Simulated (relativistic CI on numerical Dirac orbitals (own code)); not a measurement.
## Calculated levels, Po9+

These numbers are calculated, not measured: Dirac-Coulomb-Breit CI, orbitals from a KLI potential per configuration, model QED (radiative potential, 1s self-energy scaled to tabulated hydrogen-like ionisation energies), unscaled Slater integrals (own radial code, finite nucleus).

Configuration list (outside the closed core [Kr] 4d10 4f14): 5s2.5p6.5d7, 5s2.5p6.5d6.6s, 5s2.5p6.5d6.5f, 5s2.5p5.5d8, 5s2.5p6.5d5.6s2, 5s2.5p6.5d6.6p, 5s2.5p6.5d6.5g, 5s2.5p6.5d5.6s.6p, 5s2.5p4.5d9, 5s2.5p6.5d6.6d, 5s2.5p6.5d5.6p2, 5s.5p6.5d8, 5s2.5p6.5d6.7s, 5s2.5p6.5d6.7p, 5s2.5p5.5d6.6s2, 5p6.5d9. Levels of other configurations are missing.

The lowest level is 5s2.5p6.5d7 4F_9/2, with 75 % of that term; Hund's rules for 5s2.5p6.5d7 give 4F with J = 9/2, in agreement.

```
No.  Configuration  Term     J  E (cm⁻¹)    %  Next component (%)  Landé g
  1    5s2.5p6.5d7    4F   9/2         0   75               23 2G    1.273
  2    5s2.5p6.5d7    2P   3/2     14724   47               24 2D    1.206
  3    5s2.5p6.5d7    2D   5/2     19840   42               28 4F    1.227
  4    5s2.5p6.5d7    4F   7/2     26752   92                7 2G    1.213
  5    5s2.5p6.5d7    4F   3/2     37625   45               31 4P    0.937
  6    5s2.5p6.5d7    4P   5/2     39708   62               32 4F    1.394
  7    5s2.5p6.5d7    2G   9/2     40233   47               31 2H    1.098
  8    5s2.5p6.5d7    4P   1/2     43656   58               42 2P    1.826
  9    5s2.5p6.5d7    2H  11/2     51776  100                        1.090
 10    5s2.5p6.5d7    2G   7/2     54412   69               27 2F    0.969
 11    5s2.5p6.5d7    2F   5/2     64722   77               21 2D    0.939
 12    5s2.5p6.5d7    2D   5/2     66846   50               39 4F    1.155
 13    5s2.5p6.5d7    4P   3/2     67676   38               33 4F    1.115
 14    5s2.5p6.5d7    2P   1/2     75940   58               42 4P    1.509
 15    5s2.5p6.5d7    2H   9/2     79522   67               30 2G    0.981
 16    5s2.5p6.5d7    2D   3/2     83039   74               19 2P    0.937
 17    5s2.5p6.5d7    2F   7/2     85730   71               24 2G    1.085
 18    5s2.5p6.5d7    2D   3/2    113499   70               12 4F    0.867
 19    5s2.5p6.5d7    2D   5/2    114530   80               15 2F    1.167
 20     5d6(5D).6s    6D   9/2    289630   69               24 4F    1.473
 21     5d6(5D).6s    6D   5/2    302669   42               36 4P    1.554
 22     5d6(5D).6s    6D   7/2    302829   44               19 4D    1.380
 23     5d6(5D).6s    6D   3/2    309485   43               18 4P    1.540
 24     5d6(5D).6s    6D   1/2    315472   63               26 4P    2.970
 25     5d6(5D).6s    6D   7/2    315718   43               27 4D    1.362
 26     5d6(3G).6s    4G   9/2    325535   24               21 2G    1.204
 27     5d6(5D).6s    6D   3/2    326497   28               24 4D    1.330
 28     5d6(5D).6s    4D   5/2    327536   45               20 6D    1.364
 29     5d6(5D).6s    4D   7/2    332265   39               28 4H    1.058
 30     5d6(3H).6s    4H  11/2    333981   49               49 4G    1.196
 31     5d6(5D).6s    4D   1/2    334700   58               24 2P    0.587
 32     5d6(3H).6s    4H  13/2    335215   81               19 2I    1.200
 33     5d6(3G).6s    2G   9/2    342940   35               30 4H    1.059
 34     5d6(3F).6s    4F   5/2    343385   42               18 2D    1.096
 35     5d6(3H).6s    2H  11/2    344655   48               26 2I    1.078
 36     5d6(3F).6s    4F   3/2    345863   61               17 2D    0.657
 37     5d6(3F).6s    4F   7/2    346114   32               20 4D    1.152
 38     5d6(5D).6s    4D   5/2    348509   45               20 4G    1.147
 39     5d6(3P).6s    4P   5/2    351580   33               26 2F    1.244
 40     5d6(3D).6s    4D   3/2    353498   57               16 4P    1.291
 41     5d6(3D).6s    4D   1/2    358323   51               16 4P    1.177
 42     5d6(3G).6s    4G   9/2    358893   41               25 4H    1.111
 43     5d6(3G).6s    4G   7/2    361145   30               26 2G    0.966
 44     5d6(3D).6s    4D   5/2    361379   44               22 4P    1.273
 45     5d6(3P).6s    4P   1/2    363025   36               28 4D    1.791
```

Energies count from the lowest computed level. Percentages are summed over parent terms; the parents shown are those of the largest component, closed shells are left out there.

The mean weight of the leading LS term, summed over parents, in these 45 levels is 53 %, and that of the leading jj configuration (from the same eigenvectors) 78 %, so the LS labels are nominal.

At this charge energies of transitions that change n are usually good to better than 1 %, and those within a shell (Δn = 0) to a few per cent. Terms inside the open d or f shell come out too wide with unscaled integrals, by 10 to 20 % near the neutral atom and by less at high charge. Levels and lines within the n = 5 or 6 shells can be off by up to 10 % or somewhat more, and those that change n by about 2 %, since core polarisation is missing.

LS names give the leading component of a level, which can be under half, so a name can repeat, a term be missing and a line seem to break the LS rules.

Run time: the calculation behind this took 1.9 s on one thread (processor not recorded).
